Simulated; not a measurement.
Isolated molecules relaxed with PBE0-D4/def2-TZVP; ΔE leaves out vibrations. CCSD(T)/CBS adds triple-zeta CCSD(T) − MP2 to the extrapolated MP2 energy (def2 sets, frozen cores). This one scheme is used for every species. Functionals use def2-TZVPP. B3LYP here is the variant with VWN-RPA as its local correlation; programs differ in this. One conformer a species, not always the lowest.

Consider the hydrogenolysis of a P–N bond: `C[SiH](F)PN` + H₂ → `C[SiH](F)P` + NH₃.

```json
{"level": "PBE-D4", "ΔE (kJ/mol)": "-51.6", "difference from CCSD(T)/CBS": "5.0"}
{"level": "PBE0-D4", "ΔE (kJ/mol)": "-55.0", "difference from CCSD(T)/CBS": "1.6"}
{"level": "B3LYP-D4", "ΔE (kJ/mol)": "-50.9", "difference from CCSD(T)/CBS": "5.7"}
{"level": "ωB97M-V", "ΔE (kJ/mol)": "-52.4", "difference from CCSD(T)/CBS": "4.2"}
{"level": "B2PLYP", "ΔE (kJ/mol)": "-57.4", "difference from CCSD(T)/CBS": "-0.8"}
{"level": "PBE", "ΔE (kJ/mol)": "-56.8", "difference from CCSD(T)/CBS": "-0.2"}
{"level": "PBE0", "ΔE (kJ/mol)": "-59.5", "difference from CCSD(T)/CBS": "-2.9"}
{"level": "B3LYP", "ΔE (kJ/mol)": "-59.4", "difference from CCSD(T)/CBS": "-2.8"}
{"level": "HF/def2-TZVPP", "ΔE (kJ/mol)": "-66.3", "difference from CCSD(T)/CBS": "-9.7"}
{"level": "MP2/def2-TZVPP", "ΔE (kJ/mol)": "-54.8", "difference from CCSD(T)/CBS": "1.8"}
{"level": "SCS-MP2/def2-TZVPP", "ΔE (kJ/mol)": "-56.4", "difference from CCSD(T)/CBS": "0.2"}
{"level": "CCSD/def2-TZVPP", "ΔE (kJ/mol)": "-62.6", "difference from CCSD(T)/CBS": "-6.0"}
{"level": "CCSD(T)/def2-TZVPP", "ΔE (kJ/mol)": "-59.8", "difference from CCSD(T)/CBS": "-3.2"}
{"level": "HF/def2-QZVPP", "ΔE (kJ/mol)": "-65.9", "difference from CCSD(T)/CBS": "-9.3"}
{"level": "SCS-MP2/def2-QZVPP", "ΔE (kJ/mol)": "-54.5", "difference from CCSD(T)/CBS": "2.1"}
{"level": "MP2/CBS(def2)", "ΔE (kJ/mol)": "-51.5", "difference from CCSD(T)/CBS": "5.1"}
{"level": "CCSD(T)/CBS", "ΔE (kJ/mol)": "-56.6", "difference from CCSD(T)/CBS": "0"}
```

Largest T1 diagnostic among the species: 0.012.

In def2-TZVPP, CCSD(T) changes the Hartree–Fock value by +6.5 kJ/mol (the triples alone add +2.8 kJ/mol) and MP2 changes it by +11.5 kJ/mol. The D4 term adds +8.5 kJ/mol with B3LYP and +4.5 kJ/mol with PBE0; it sums over pairs of atoms, weighted by their polarisabilities, and B3LYP, whose exchange is more repulsive, gets the larger term.

CCSD(T)/CBS has its own doubt, a few kJ/mol and more with outer-core shells, so smaller differences from it don't rank the levels.

Wall-clock times of runs on species here (2 to 12 atoms): PBE0-D4/def2-TZVPP single point (4 runs), 0.05 to 4.6 s each on 2 to 4 threads; PBE-D4/def2-TZVPP single point (4 runs), 0.1 to 3.8 s each on 2 to 4 threads; wB97M-V/def2-TZVPP single point (4 runs), 0.15 to 18 s each on 2 to 4 threads; CCSD(T)/def2-QZVPP single point (2 runs), 0.15 to 10 s each on 2 threads; PBE0-D4/def2-TZVP relaxation (4 runs), 0.15 to 58 s each on 2 to 4 threads; CCSD(T)/def2-TZVPP single point (4 runs), 0.1 s to 2.4 min each on 2 to 4 threads. They ran on various AMD EPYC, Arm Neoverse and Intel Xeon processors (where recorded). Some hosts were shared, and the program was a development build.
